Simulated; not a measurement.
Neutral roentgenium, configuration [Rn] 5f14 6d10 6f1 (a chosen configuration; the ground configuration is not known).

Method: Dirac Kohn-Sham, LDA (Slater exchange, Perdew-Wang correlation), spin-unpolarised, spherical densities, finite nucleus; open shells fill j = l - 1/2 first; Fermi nuclear charge, rms radius 6.05 fm (estimated from 0.836 A^(1/3) + 0.57 fm); computed with a radial shooting solver on a logarithmic mesh with Libxc functionals.

Energy parts (Ry):
| part | energy |
|---|---|
| total | -92349.5133 |
| kinetic | 130381.1015 |
| electron-nucleus | -254432.2865 |
| Hartree | 33037.1414 |
| exchange-correlation | -1335.4697 |

Orbitals (lengths in bohr, moments of r in powers of bohr):
| orbital | occ. | eigenvalue (Ry) | <r> | small-component weight |
|---|---|---|---|---|
| 1s1/2 | 2 | -13713.90 | 0.01000 | 2.01e-01 |
| 2s1/2 | 2 | -2773.595 | 0.04102 | 4.95e-02 |
| 2p1/2 | 2 | -2703.770 | 0.03188 | 5.02e-02 |
| 2p3/2 | 4 | -1947.648 | 0.04509 | 3.81e-02 |
| 3s1/2 | 2 | -740.8518 | 0.1086 | 1.74e-02 |
| 3p1/2 | 2 | -706.1329 | 0.1004 | 1.75e-02 |
| 3p3/2 | 4 | -523.7992 | 0.1239 | 1.39e-02 |
| 3d3/2 | 4 | -468.5258 | 0.1056 | 1.38e-02 |
| 3d5/2 | 6 | -436.9680 | 0.1121 | 1.30e-02 |
| 4s1/2 | 2 | -210.1924 | 0.2331 | 6.75e-03 |
| 4p1/2 | 2 | -193.1518 | 0.2285 | 6.69e-03 |
| 4p3/2 | 4 | -141.4136 | 0.2717 | 5.29e-03 |
| 4d3/2 | 4 | -114.6454 | 0.2631 | 5.07e-03 |
| 4d5/2 | 6 | -106.2015 | 0.2747 | 4.78e-03 |
| 4f5/2 | 6 | -71.01789 | 0.2540 | 4.43e-03 |
| 4f7/2 | 8 | -68.54342 | 0.2594 | 4.31e-03 |
| 5s1/2 | 2 | -53.96210 | 0.4619 | 2.55e-03 |
| 5p1/2 | 2 | -46.36043 | 0.4695 | 2.44e-03 |
| 5p3/2 | 4 | -31.60715 | 0.5553 | 1.88e-03 |
| 5d3/2 | 4 | -20.48188 | 0.5887 | 1.64e-03 |
| 5d5/2 | 6 | -18.38302 | 0.6148 | 1.52e-03 |
| 5f5/2 | 6 | -5.34740 | 0.7236 | 1.08e-03 |
| 5f7/2 | 8 | -4.91838 | 0.7415 | 1.04e-03 |
| 6s1/2 | 2 | -9.72276 | 0.9542 | 7.36e-04 |
| 6p1/2 | 2 | -7.03401 | 1.022 | 6.41e-04 |
| 6p3/2 | 4 | -4.08323 | 1.265 | 4.24e-04 |
| 6d3/2 | 4 | -1.12993 | 1.718 | 2.26e-04 |
| 6d5/2 | 6 | -0.91934 | 1.864 | 1.91e-04 |
| 6f5/2 | 1 | -0.03229 | 17.46 | 8.60e-07 |
| 6f7/2 | 0 | -0.03229 | 17.47 | 8.60e-07 |

The highest occupied level is 6f5/2 at -0.439 eV. The density falls to 0.001 e/bohr^3 at r = 4.02 bohr.

Run time: the calculation behind this took 0.32 s of wall time on one thread (processor not recorded).
